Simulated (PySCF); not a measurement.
## Db¹⁰¹⁺ (dubnium, charge +101): Hartree-Fock from Schrödinger to Dirac-Coulomb-Breit

Occupied: 1s1/2, 2s1/2. Hartree-Fock calculated with PySCF 2.14 in an even-tempered Gaussian basis (18 s from 38 bohr⁻², ratio 2.3; 16 p from 46 bohr⁻², ratio 2.3), Gaussian nucleus throughout. NR is non-relativistic, sf-X2C the spin-free one-electron X2C Hamiltonian, X2C adds the bare one-electron spin-orbit term, X2C-SNSO screens it by Boettger's factors, DC is four-component Dirac-Coulomb, and the Gaunt and Breit terms are added at first order (total energies over the DC spinors, levels after relaxing the spinors in that mean field). QED terms are absent. Levels marked empty are virtual spinors of this ion.

| Hamiltonian | E (hartree) | E − E(DC) (hartree) | CPU seconds |
| --- | --- | --- | --- |
| NR | -13614.8699 | 3035.6710 | 0.38 |
| sf-X2C | -16635.1018 | 15.4391 | 0.24 |
| X2C | -16635.1018 | 15.4391 | 0.24 |
| X2C-SNSO | -16635.1018 | 15.4391 | 0.24 |
| DC | -16650.5409 | 0.0000 | 4.7 |
| DC+Gaunt | -16625.9335 | 24.6074 | 8.2 |
| DC+Breit | -16626.5442 | 23.9967 | 62 |

| level (eV) | NR | sf-X2C | X2C | X2C-SNSO | DC | DC+Gaunt | DC+Breit |
| --- | --- | --- | --- | --- | --- | --- | --- |
| 1s1/2 | -147074.2 | -177541.7 | -177541.7 | -177541.7 | -177900.9 | -177317.0 | -177325.0 |
| 2s1/2 | -35943.5 | -45527.7 | -45527.7 | -45527.7 | -45583.6 | -45504.5 | -45512.7 |
| 2p1/2 (empty) | -35343.2 | -38412.6 | -44757.0 | -44577.3 | -44662.9 | -44523.4 | -44537.8 |
| 2p3/2 (empty) | -35343.2 | -38412.6 | -36495.3 | -36527.6 | -36537.9 | -36477.0 | -36492.2 |
| 3s1/2 (empty) | -15662.9 | -18854.1 | -18854.1 | -18854.1 | -18869.2 | -18848.0 | -18851.3 |

```json
{"interval (eV)": "2p3/2 − 2p1/2", "X2C": "8262", "X2C-SNSO": "8050", "DC": "8125", "DC+Gaunt": "8046", "DC+Breit": "8046"}
```

Weight of the small component: 1s1/2 0.176, 2s1/2 0.0448, 2p1/2 0.0447, 2p3/2 0.0363, 3s1/2 0.0185.

Koopmans' value for the highest occupied level at DC+Breit: 45512.7 eV, against an ionisation energy of 45400 ± 500 eV (theoretical estimate listed by NIST; NIST Atomic Spectra Database, ionization energies); the former lacks relaxation, correlation, QED and recoil.

The whole ladder took 78 s of wall time on 1 thread of Neoverse-V2 (shared host), launched as `OMP_NUM_THREADS=1 python relrun2.py TASK.json OUT` (a driver that calls PySCF for each Hamiltonian).

Dirac-Coulomb iterations, started from the X2C spinors:

```
with_ssss True, with_gaunt False, with_breit False
light speed = 137.03599967994
init E= -16264.5588113475
cycle= 1 E= -16650.5401390418  delta_E= -386  |g|= 8.32  |ddm|= 0.194
cycle= 2 E= -16650.5409191763  delta_E= -0.00078  |g|= 0.0139  |ddm|= 0.00132
cycle= 3 E= -16650.5409191876  delta_E= -1.13e-08  |g|= 3.35e-05  |ddm|= 9.56e-06
```
